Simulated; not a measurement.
All-electron atom: Sc11+ in [Ne]. Method: Dirac Kohn-Sham, PBEsol, spin-unpolarised, spherical densities, point nucleus; computed with a radial shooting solver on a logarithmic mesh with Libxc functionals.

Radial electron density D(r) = 4 pi r^2 rho(r):

```
   r/bohr * D(r) (the largest magnitude, 25, reaches the edge; | marks zero)
 0.006584 |     *
 0.007364 |      *
 0.008237 |        *
 0.009213 |         *
  0.01031 |           *
  0.01153 |             *
  0.01289 |                *
  0.01454 |                   *
  0.01626 |                      *
  0.01819 |                          *
  0.02034 |                              *
  0.02275 |                                  *
  0.02545 |                                      *
  0.02846 |                                          *
  0.03184 |                                             *
  0.03561 |                                                 *
  0.03983 |                                                   *
  0.04455 |                                                     *
  0.05023 |                                                     *
  0.05618 |                                                     *
  0.06284 |                                                   *
  0.07029 |                                                 *
  0.07862 |                                              *
  0.08794 |                                          *
  0.09836 |                                        *
     0.11 |                                      *
   0.1231 |                                      *
   0.1376 |                                       *
   0.1552 |                                          *
   0.1736 |                                              *
   0.1942 |                                                  *
   0.2172 |                                                     *
   0.2429 |                                                      *
   0.2717 |                                                     *
   0.3039 |                                                 *
   0.3399 |                                           *
   0.3802 |                                   *
   0.4252 |                          *
   0.4756 |                  *
   0.5363 |           *
   0.5998 |      *
   0.6709 |   *
   0.7504 | *
   0.8394 |*
   0.9388 *
     1.05 *
    1.175 *
    1.314 *
    1.469 *
```

D(r) has 2 maxima, at r = 0.0502, 0.243 bohr, and minima at 0.118 bohr, inside which lie 2.16 electrons.

The run behind this took 0.07 s of wall time on one thread (processor not recorded).
